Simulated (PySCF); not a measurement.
The aim was a calculation of HLiO, singlet, at a GFN2-xTB geometry (such geometries of metal compounds can be far from the true shape) with HF/aug-cc-pVDZ run with PySCF.

PySCF was given this input:
```python
from pyscf import gto, scf

mol = gto.M(
    atom='''
Li   -0.00000000   -0.00000000   -1.22243847
O     0.00000000    0.00000000    0.30206210
H     0.00000000    0.00000000    1.25081859
''',
    basis='aug-cc-pvdz',
    verbose=4,
    spin=1,
)

mf = scf.RHF(mol)
mf.kernel()
```

It wrote (shortened):

```
Traceback (most recent call last):
  File "input.py", line 3, in <module>
  File "site-packages/pyscf/gto/mole.py", line 119, in M
  File "site-packages/pyscf/gto/mole.py", line 2604, in build
  File "site-packages/pyscf/gto/mole.py", line 2392, in nelec
RuntimeError: Electron number 12 and spin 1 are not consistent
Note mol.spin = 2S = Nalpha - Nbeta, not 2S+1
```

Task: Why isn't this the intended calculation, and what should change?

Result: spin was given the multiplicity 2S+1, but PySCF reads 2S. The program stops before any SCF cycle: `RuntimeError: Electron number 12 and spin 1 are not consistent`. Mend: spin=0.
```diff
     basis='aug-cc-pvdz',
-    spin=1,
 )
```
The mended run converges to -82.93173 Eh.
